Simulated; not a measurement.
Excited configurations of the berkelium ion Bk62+: one electron is placed in a higher orbital outside [Ar] 3d10 4s2 4p4. The ground configuration is [Ar] 3d10 4s2 4p5. Method: scalar-relativistic Kohn-Sham, PBE, spin-polarised, spherical densities, finite nucleus; open shells are filled with parallel spins first (spin-orbit coupling, left out, can overturn this in heavy ions); Fermi nuclear charge, rms radius 5.82 fm (estimated from 0.836 A^(1/3) + 0.57 fm); computed with a radial shooting solver on a logarithmic mesh with Libxc functionals. Excitation = E - E(ground); binding = E(ion) - E, where the ion is the core of charge +63; n* = 63/sqrt(2 binding) in atomic units. These energies are relativistic, and a one-electron ion of charge +63 with no core already has n* below n in this formula (scalar-relativistic equation, point nucleus: 4f 3.990, 5s 4.904, 5d 4.973, 5f 4.986, 6p 5.942, 6d 5.971, 6f 5.983, 7p 6.941, 7d 6.969, 7f 6.981).

outer orbital  excitation (eV)  binding (eV)     n*  eigenvalue (eV)  <r> (bohr)
4f                      705.05        3685.8  3.828          -3641.3      0.2535
5s                      1516.4        2874.5  4.334          -2852.0      0.4500
5d                      1930.3        2460.5  4.685          -2439.1      0.4783
5f                      2077.6        2313.2  4.832          -2289.9      0.4602
6p                      2614.6        1776.2  5.514          -1764.1      0.7117
6d                      2719.2        1671.6  5.684          -1659.4      0.7252
6f                      2799.4        1591.4  5.825          -1578.6      0.7139
7p                      3117.5        1273.4  6.512          -1265.2      0.9974
7d                      3181.3        1209.5  6.682          -1201.4       1.019
7f                      3229.9        1161.0  6.820          -1152.3       1.014

The Delta-SCF ionisation energy is 4390.8 eV (NIST Atomic Spectra Database: 4281 eV, theoretical). Self-interaction in the functional shifts the binding energies and quantum defects, so they are the method's values and not measured ones. Open shells are spherical and high-spin; term and fine-structure splittings are not resolved. Spin-orbit splitting is averaged out at the scalar-relativistic level.

Timing: 12 timed runs behind this needed 0.21 to 0.25 s of wall time each (median 0.24 s), on one thread (processor not recorded).
